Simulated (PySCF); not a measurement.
# Ta(NEt)(OH)3: computed shieldings and shifts

Ta(NEt)(OH)3, C2H8NO3Ta, point group C1.

Bonds: Ta1-N2 1.771 Å, Ta1-O10 1.931 Å, Ta1-O12 1.916 Å, Ta1-O14 1.916 Å, N2-C3 1.421 Å, C3-C4 1.523 Å. C3 carries H5, H6; C4 carries H7, H8, H9; O10 carries H11; O12 carries H13; O14 carries H15.

GIAO calculations in PySCF on the PBE0-D3(BJ)/def2-SVP structure: isolated species, scalar relativity only through the core potential, equivalent atoms averaged; basis pcSseg-1 (def2-TZVP on Ta).

Q: Give the isotropic shieldings (ppm) with PBE0, wB97X-D.

A: 
```
             atoms                          environment   PBE0  wB97X-D
       O10/O12/O14               oxygen bonded to Ta, H  149.3    159.0
                N2             nitrogen bonded to C, Ta  -66.8    -61.4
                C3           carbon bonded to C, N, 2 H  129.0    130.7
                C4              carbon bonded to C, 3 H  163.2    163.0
       H11/H13/H15   hydrogen on an oxygen bonded to Ta  26.24    26.39
             H5/H6  hydrogen on a carbon bonded to C, N  27.85    28.12
          H7/H8/H9     hydrogen on a carbon bonded to C  30.06    30.18
HOMO–LUMO gap (eV)                                    –   6.81    10.34
```

Q: And the chemical shifts, against references computed in the same way?

A: 
```tsv
atoms	nucleus, reference	PBE0	wB97X-D
O10/O12/O14	17O, H2O	185.3	174.2
N2	15N, NH3	332.5	325.4
C3	13C, TMS	55.5	53.8
C4	13C, TMS	21.2	21.5
H11/H13/H15	1H, TMS	5.03	4.99
H5/H6	1H, TMS	3.42	3.26
H7/H8/H9	1H, TMS	1.21	1.20
```

Q: Which part of the shielding of O10/O12/O14 depends on the functional?

A: Diamagnetic: PBE0 389, wB97X-D 390 ppm; paramagnetic: PBE0 -240, wB97X-D -231 ppm. The diamagnetic part, set mainly by inner electrons, hardly moves; the paramagnetic part goes with low-lying magnetically allowed excitations and carries the spread.

Ta is described by an effective core potential, so it has no shielding of its own here; spin–orbit effects on the atoms bonded to it, which can be large, are absent, and the values of these neighbours are rough. Experimental scales use liquid or dissolved standards, which lie at an offset from isolated NH3 (liquid NH3: subtract about 20 ppm) and H2O (liquid H2O: subtract about 36 ppm). Unscaled 15N shifts of sp2 nitrogen come out 20 to 40 ppm too high even then.

Wall times with 15 atoms in the input: wB97X-D/pcSseg-1 Ta:def2-TZVP NMR shielding, 85 s; PBE0/pcSseg-1 Ta:def2-TZVP NMR shielding, 92 s. They ran on one thread of Intel Xeon at 2.5 GHz. Each time covers all that its run computed. The hosts were shared, so the times are rough.
